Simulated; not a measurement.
`OC(O)(O)[SiH2]F` and `OC(O)(O)O[SiH3]` differ in one atom or group.

PBE0-D4/def2-TZVP geometries, multiplicity 1. Each molecule was computed in one conformer, which needn't be the lowest.

| property | `OC(O)(O)[SiH2]F` |
| --- | --- |
| LUMO energy (PBE0/def2-TZVPP) / eV | 0.10 |
| size of the dipole moment (ωB97M-V/def2-TZVPP) / D | 1.20 |
| HOMO–LUMO gap (ωB97M-V/def2-TZVPP) / eV | 12.10 |
| HOMO energy (PBE0/def2-TZVPP) / eV | -7.99 |
| HOMO energy (PBE/def2-TZVPP) / eV | -6.52 |
| HOMO–LUMO gap (B3LYP/def2-TZVPP) / eV | 7.64 |

(1) Give the same properties after the change, and the shifts. (An estimate is asked.)

Results:

(1) The calculation gave: 
| property | `OC(O)(O)O[SiH3]` | shift |
| --- | --- | --- |
| LUMO energy (PBE0/def2-TZVPP) / eV | 0.29 | 0.19 |
| size of the dipole moment (ωB97M-V/def2-TZVPP) / D | 0.99 | -0.21 |
| HOMO–LUMO gap (ωB97M-V/def2-TZVPP) / eV | 12.98 | 0.88 |
| HOMO energy (PBE0/def2-TZVPP) / eV | -8.75 | -0.76 |
| HOMO energy (PBE/def2-TZVPP) / eV | -6.96 | -0.44 |
| HOMO–LUMO gap (B3LYP/def2-TZVPP) / eV | 8.51 | 0.87 |

With PBE0 the HOMO falls by 0.76 eV and the LUMO rises by 0.19 eV, so the gap widens by about 0.95 eV. PBE moves the HOMO by -0.44 eV and ωB97M-V by -0.84 eV. Dipoles are sizes alone; their direction can turn.

B3LYP here is the variant with VWN-RPA as its local correlation; programs differ in this.

Positive LUMOs are unbound, so they and the gaps depend on the basis.

Wall times of runs on species here (11 to 12 atoms): PBE0-D4/def2-TZVPP single point (2 runs), 3 to 3.3 s each; wB97M-V/def2-TZVPP single point (2 runs), 11 s each; PBE0-D4/def2-TZVP relaxation (2 runs), 29 to 33 s each. They ran on 4 threads of Arm Neoverse V2 or Intel Xeon Platinum 8259CL. The hosts were shared with other jobs. The program was a development build.
